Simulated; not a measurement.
(NaMe)2 ring (C2H6Na2). Total charge 0; triplet. Geometry r2SCAN-D4/def2-SVP, that of the neutral singlet; atoms count from 1.

```xyz
10

Na   -0.069   -1.126   -0.722
C     0.971    0.947   -1.570
Na    0.047    1.139    0.716
C    -0.964   -0.948    1.573
H     2.073    0.799   -1.594
H     0.649    0.643   -2.592
H     0.865    2.055   -1.629
H    -1.576   -0.300    2.242
H    -1.705   -1.731    1.292
H    -0.291   -1.478    2.283
```

At PBE0-D4/def2-TZVP a singlet of charge 0 lies 2.97 eV below the triplet at the same geometry.

Q: Estimate the Mulliken populations from the PBE0/def2-TZVP orbitals of the program.

A: 
| atom | charge (e) | spin (α − β) |
| --- | --- | --- |
| Na1 | 0.25 | 0.46 |
| C2 | -0.74 | 0.51 |
| Na3 | 0.26 | 0.45 |
| C4 | -0.74 | 0.51 |
| H5 | 0.17 | 0.00 |
| H6 | 0.16 | 0.01 |
| H7 | 0.15 | 0.01 |
| H8 | 0.15 | 0.01 |
| H9 | 0.16 | 0.01 |
| H10 | 0.17 | 0.00 |
Mulliken values depend strongly on the basis.

Q: Where does the spin sit?

A: Summed by element: Na 0.91, C 1.03, H 0.06, of 2 unpaired in all. Largest on single atoms: C2 0.51, C4 0.51, Na1 0.46.

Q: And the Mayer bond orders between heavy atoms (over 0.3)?

A: Na1–Na3 0.50 (2.68 Å).
